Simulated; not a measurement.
Species: HBCl, SMILES `[BH-]Cl` (charge -1, multiplicity 1).

Task: Give a relaxed geometry from the program with PBE0-D3(BJ)/def2-TZVPD.

Result: The relaxation of the singlet anion ends at this bent geometry.
Z-matrix (Å, degrees):
```
B
H 1 1.2420
Cl 1 1.9037 2 99.10
```
